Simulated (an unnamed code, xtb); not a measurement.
C4H5F3O: 3 structures ranked

3 gas-phase structures of C4H5F3O, from a drawn sample of its isomers (lower ones may exist). Each was relaxed with GFN2-xTB; where two conformers were screened, the lower at r2SCAN-D4/def2-SVP is listed:

A. `CO/C=C\C(F)(F)F`, a singlet
B. `CO/C=C/C(F)(F)F`, a singlet
C. `C=C(OC)C(F)(F)F`, a singlet

**Question.** Estimate their order in r2SCAN-D4/def2-SVP energy at these geometries, lowest first.

**Answer.** Calculated order at r2SCAN-D4/def2-SVP: B (0.0), C (2.9), A (5.2) kcal/mol.

Energies above the lowest of each column, in kcal/mol; the last columns are at B3LYP/def2-SVP geometries:

```
structure  GFN2-xTB  HF/STO-3G  r2SCAN-D4/def2-SVP  B3LYP/def2-SVP  CCSD(T)/def2-SVP + ΔMP2/def2-TZVPP
        B       0.0        0.0                 0.0             0.0                                 0.0
        C       5.5        1.5                 2.9             3.3                                 2.2
        A       4.3        2.5                 5.2             4.4                                 4.5
```

Every level run on B puts it lowest or level with the lowest. Flexible structures stand in one conformer each, not always the lowest. ΔMP2 is the change of the MP2 energy from the smaller to the larger basis.

Programs: unnamed code, xtb 6.7.1.

Wall time of the runs with 13 atoms in the input: unnamed code (15 runs), 0.2 to 91 s each. They ran on 2 threads of Intel Xeon 6975P-C (Granite Rapids). The hosts were shared with other jobs. The unnamed code was a development build.
